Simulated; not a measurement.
Reactions of C2H3BS (`BSC#C`).

Calculated with an electronic-structure code (gas phase, PBE0-D4/def2-TZVP geometries, no zero-point term in ΔE). CCSD(T)/CBS adds triple-zeta CCSD(T) − MP2 to the extrapolated MP2 energy (def2 sets, frozen cores). This one scheme is used for every species. Functionals use def2-TZVPP. B3LYP here is the variant with VWN-RPA as its local correlation; programs differ in this. Elements past krypton have def2 core potentials. For Sn outer-core shells are correlated without core-valence functions, which leaves a few kJ/mol of doubt a bond. Each species was taken in one conformer, which may not be the lowest.

| reaction | B3LYP-D4 (eV) | PBE0-D4 (eV) |
| --- | --- | --- |
| `BSC#C` + `CO[SiH]([SiH3])Cl` → `BO[SiH]([SiH3])Cl` + `C#CSC` | -1.40 | -1.10 |
| `BSC#C` + `N=C(O)[SiH3]` → `B/N=C(/O)[SiH3]` + `C#CS` | -0.73 | -0.39 |
| `BSC#C` + `[NH2][SnH3]` → `C#C[NH][SnH3]` + `BS` | -0.58 | -0.33 |
| `BSC#C` + `COC(F)F` → `BCOC(F)F` + `C#CS` | 0.55 | 0.82 |
| `BSC#C` + `C[SiH2]OC(F)(F)F` → `C#CSB[SiH2]C` + `OC(F)(F)F` | 1.10 | 0.92 |
| `BSC#C` + `CC(N)=O` → `C#CNC(C)=O` + `BS` | -0.28 | -0.02 |
| `BSC#C` + `CCO` → `BOCC` + `C#CS` | -1.09 | -0.73 |
| `BSC#C` + `O[Si](O)(O)O` → `BO[Si](O)(O)O` + `C#CS` | -0.86 | -0.50 |
| `BSC#C` + `C[CH2][AlH2]` → `B[CH2][AlH2]` + `C#CSC` | -0.12 | 0.13 |
| `BSC#C` + `N=CO` → `BOC=N` + `C#CS` | -0.64 | -0.28 |

**Question.** Give the CCSD(T)/CBS values in the same order. (Best estimate.)

**Answer.** Computed: -1.30, -0.47, -0.38, 0.68, 1.06, -0.13, -0.93, -0.69, 0.00, -0.52 eV.

Largest T1 diagnostic: 0.015, for `B/N=C(/O)[SiH3]`.

Wall times of runs on species here (5 to 13 atoms): PBE0-D4/def2-TZVPP single point (25 runs), 0.55 to 9.5 s each on 2 to 4 threads, plus one NVIDIA H100 GPU for one of the runs; PBE0-D4/def2-TZVP vibrational analysis (22 runs), 8 s to 4.9 min each on 2 to 4 threads, plus one NVIDIA H100 GPU for one of the runs. They ran on various AMD EPYC, Arm Neoverse and Intel Xeon processors (where recorded). Some hosts and some GPUs were shared with other jobs. The program was a development build.
